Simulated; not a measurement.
## What each rung costs, and what it gives

The pair of C3H9N (SMILES CN(C)C, atoms 1–13) and C3H9Al (SMILES C[Al](C)C, atoms 14–26), both closed shells, in one local arrangement (a lower one may exist), relaxed at PBE0-D4/def2-TZVP:

```xyz
26
angstrom
C -1.2147 -0.7440 -1.4676
N -0.0512 0.0278 -1.0204
C -0.1839 1.4201 -1.4598
C 1.1721 -0.5529 -1.5819
H -1.1283 -1.7700 -1.1106
H -2.1216 -0.3045 -1.0545
H -1.2780 -0.7467 -2.5625
H -1.0771 1.8573 -1.0141
H -0.2618 1.4741 -2.5524
H 0.6855 1.9882 -1.1312
H 1.2628 -1.5892 -1.2587
H 2.0366 0.0037 -1.2208
H 1.1497 -0.5145 -2.6776
C -1.7584 0.5773 1.6044
Al 0.0538 -0.0292 1.0710
C 1.5290 1.2403 1.4566
C 0.4546 -1.9402 1.4233
H -2.0562 1.5457 1.1861
H -1.7788 0.7051 2.6936
H -2.5529 -0.1395 1.3696
H 1.2802 2.2861 1.2453
H 2.4696 1.0162 0.9404
H 1.7598 1.1951 2.5280
H -0.2573 -2.6445 0.9777
H 0.4080 -2.1148 2.5052
H 1.4587 -2.2473 1.1109
```

Interaction energies are counterpoise-corrected; the time is that of the whole pair.

Computed with an electronic-structure code (basis: as named in each row); correlated methods freeze the cores. B3LYP uses VWN-RPA correlation. Extrapolation: Hartree–Fock as exp(−7.88 √X), correlation as X^−2.97.

Times are rough, for one single point on 11 threads of a shared host (AMD EPYC 7R13), with one NVIDIA H100 (or a share of it) where marked.

The estimate by CCSD(T) at an estimated basis limit (MP2 extrapolated from triple and quadruple zeta, plus CCSD(T) − MP2 in triple zeta) is -155.1 kJ/mol.

| method | basis | time (s) | interaction energy (kJ/mol) | method less estimate |
| --- | --- | --- | --- | --- |
| HF | STO-3G | under 1 | -102.1 | 53.0 |
| PBE-D4 | STO-3G | under 1 | -132.4 | 22.7 |
| SPW92 | def2-SVP | under 1 | -162.9 | -7.8 |
| B3LYP-D4 | 6-31G | 1 | -150.6 | 4.5 |
| PBE-D4 | def2-SVP | 1 | -135.9 | 19.2 |
| PBE0-D4 | def2-SVP | 2 | -147.7 | 7.5 |
| PBE-D4 | def2-TZVPPD | 2 (H100) | -139.4 | 15.7 |
| revPBE-D4 | def2-TZVPPD | 2 (H100) | -142.8 | 12.3 |
| BLYP-D4 | def2-TZVPPD | 2 (H100) | -135.2 | 19.9 |
| B3LYP-D4 | def2-TZVPPD | 3 (H100) | -144.8 | 10.3 |
| CCSD(T) | def2-SVP | 3 (H100) | -123.6 | 31.6 |
| r2SCAN-D4 | def2-TZVPPD | 3 (H100) | -150.5 | 4.6 |
| PBE0-D4 | def2-TZVPPD | 3 (H100) | -150.5 | 4.6 |
| HSE06-D4 | def2-TZVPPD | 3 (H100) | -148.9 | 6.2 |
| B97M-V | def2-TZVPPD | 4 (H100) | -144.0 | 11.1 |
| wB97X-V | def2-TZVPPD | 4 (H100) | -151.9 | 3.2 |
| wB97M-V | def2-TZVPPD | 4 (H100) | -152.8 | 2.3 |
| B2PLYP | def2-TZVPPD | 5 (H100) | -126.0 | 29.1 |
| wB97M-V | def2-SVP | 5 | -148.1 | 7.0 |
| MP2 | def2-QZVPPD | 6 (H100) | -156.1 | -1.0 |
| CCSD(T) | def2-TZVPPD | 42 (H100) | -148.4 | 6.7 |

No T1 diagnostic of these runs exceeds 0.010.
